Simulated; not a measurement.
Values are calculated unless marked as measured or tabulated.
Al2+, configuration [Ne] 3s1. Code: a radial shooting solver on a logarithmic mesh with Libxc functionals. Model: non-relativistic Kohn-Sham, XLYP, spin-polarised, spherical densities, point nucleus; open shells are filled with parallel spins first.

Normalised radial functions P(r) = r R(r), r in bohr:

r,1s up,1s down,2s down
0.0148,1.1092,1.1092,0.2869
0.01669,1.2204,1.2203,0.3152
0.01882,1.3385,1.3384,0.3453
0.02139,1.4714,1.4713,0.3788
0.02411,1.6014,1.6013,0.4112
0.02719,1.7351,1.7350,0.4441
0.03065,1.8705,1.8704,0.4767
0.03484,2.0140,2.0139,0.5103
0.03928,2.1444,2.1443,0.5393
0.04429,2.2668,2.2667,0.5645
0.04994,2.3769,2.3768,0.5842
0.05675,2.4753,2.4752,0.5970
0.06399,2.5442,2.5441,0.5989
0.07215,2.5850,2.5850,0.5884
0.08135,2.5928,2.5927,0.5631
0.09246,2.5597,2.5596,0.5169
0.1042,2.4867,2.4867,0.4530
0.1175,2.3718,2.3719,0.3673
0.1325,2.2162,2.2162,0.2587
0.1506,2.0095,2.0096,0.1176
0.1698,1.7848,1.7849,-0.0369
0.1915,1.5396,1.5397,-0.2095
0.2159,1.2856,1.2857,-0.3949
0.2454,1.0188,1.0189,-0.5989
0.2766,0.7854,0.7854,-0.7865
0.3119,0.5783,0.5783,-0.9598
0.3517,0.4045,0.4044,-1.1079
0.3997,0.2592,0.2592,-1.2266
0.4507,0.1597,0.1597,-1.2922
0.5081,0.0915,0.0915,-1.3086
0.5729,0.0484,0.0484,-1.2747
0.6512,0.0221,0.0221,-1.1873
0.7342,0.0096,0.0096,-1.0655
0.8278,0.0037,0.0037,-0.9167
0.9333,0.0013,0.0013,-0.7541
1.061,0.0003,0.0003,-0.5805
1.196,0.0001,0.0001,-0.4304
1.348,0.0000,0.0000,-0.3014
1.52,0.0000,0.0000,-0.1984
1.728,0.0000,0.0000,-0.1176
1.948,0.0000,0.0000,-0.0663
2.197,0.0000,0.0000,-0.0341
2.477,0.0000,0.0000,-0.0158
2.815,0.0000,0.0000,-0.0062
3.174,0.0000,0.0000,-0.0022
3.579,0.0000,0.0000,-0.0007
4.035,0.0000,0.0000,-0.0002
4.586,0.0000,0.0000,0.0000
5.171,0.0000,0.0000,0.0000
5.83,0.0000,0.0000,0.0000
6.573,0.0000,0.0000,0.0000
7.471,0.0000,0.0000,0.0000
8.423,0.0000,0.0000,0.0000

1s up: eigenvalue -1530.6 eV, 0 radial nodes, <r> = 0.120 bohr, 90 % of the charge inside 0.215 bohr. 1s down: eigenvalue -1530.5 eV, 0 radial nodes, <r> = 0.120 bohr, 90 % of the charge inside 0.215 bohr. 2s down: eigenvalue -128.00 eV, 1 radial node at r = 0.165 bohr, <r> = 0.627 bohr, 90 % of the charge inside 0.992 bohr.

The run behind this needed 0.09 s of wall time on one thread (processor not recorded).
